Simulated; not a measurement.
Species: Rn+. Configuration: [Xe] 4f14 5d10 6s1 6p5 6d1 (not the ground configuration). All-electron calculation, Dirac Kohn-Sham, RPBE, spin-unpolarised, spherical densities, finite nucleus; open shells fill j = l - 1/2 first; Fermi nuclear charge, rms radius 5.6915 fm. Program: a radial shooting solver on a logarithmic mesh with Libxc functionals.

Normalised radial functions P(r) = r R(r) (large component), r in bohr:

r	6d5/2
0.001792	0.0000
0.002467	0.0000
0.003398	0.0001
0.004679	0.0002
0.006444	0.0004
0.008874	0.0010
0.01222	0.0024
0.01683	0.0054
0.02318	0.0116
0.03192	0.0233
0.04396	0.0426
0.06053	0.0685
0.08336	0.0902
0.1148	0.0842
0.1581	0.0255
0.2177	-0.0730
0.2998	-0.1332
0.4129	-0.0678
0.5686	0.1002
0.783	0.2197
1.078	0.1519
1.485	-0.0868
2.045	-0.3583
2.816	-0.5183
3.878	-0.5046
5.341	-0.3670
7.355	-0.1922
10.13	-0.0601
13.95	-0.0093

6d5/2 (empty): eigenvalue -5.088 eV, 3 radial nodes at r = 0.173, 0.475, 1.34 bohr, <r> = 4.10 bohr, 90 % of the charge inside 6.34 bohr.

Cost: the run behind this took 0.21 s of wall time on one thread (processor not recorded).
